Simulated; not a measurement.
Zn+, 29 electrons, occupied as [Ar] 3d10 4s1.

Calculated with a radial shooting solver on a logarithmic mesh with Libxc functionals: Dirac Kohn-Sham, BLYP, spin-unpolarised, spherical densities, point nucleus.

Energy parts (eV):
| part | energy |
|---|---|
| total | -48874.197 |
| kinetic | 49784.983 |
| electron-nucleus | -117622.698 |
| Hartree | 20915.491 |
| exchange-correlation | -1951.972 |

Orbitals (lengths in bohr, moments of r in powers of bohr; r(max) is where P^2 peaks):
orbital  occ.  eigenvalue (eV)   <1/r>       <r^4>   r(max)  small-component weight
1s1/2       2        -9535.629   30.23  0.00002982  0.03291                1.17e-02
2s1/2       2        -1167.674   6.620    0.006326   0.1893                2.24e-03
2p1/2       2        -1029.714   6.579    0.004510   0.1501                2.23e-03
2p3/2       4        -1005.818   6.422    0.004778   0.1529                2.19e-03
3s1/2       2        -138.6443   2.096      0.4710   0.5881                4.98e-04
3p1/2       2         -94.9987   1.963      0.6188   0.5865                4.49e-04
3p3/2       4         -91.9282   1.925      0.6588   0.5948                4.39e-04
3d3/2       4         -19.9446   1.525       3.299   0.5636                2.98e-04
3d5/2       6         -19.5849   1.514       3.434   0.5666                2.94e-04
4s1/2       1         -14.1257  0.5413       72.89    1.984                4.74e-05
4p1/2       0          -7.9799  0.4102       221.9    2.523                2.76e-05
4p3/2       0          -7.8555  0.4044       232.7    2.560                2.70e-05

The highest occupied level is 4s1/2 at -14.126 eV. The density falls to 0.001 e/bohr^3 at r = 3.63 bohr. Summed over all electrons, <r^2> = 22.56 bohr^2, which gives a Langevin (diamagnetic) susceptibility term of -17.9 x 10^-6 cm^3/mol.

Time and hardware: the run behind this took 0.07 s on one thread (processor not recorded).
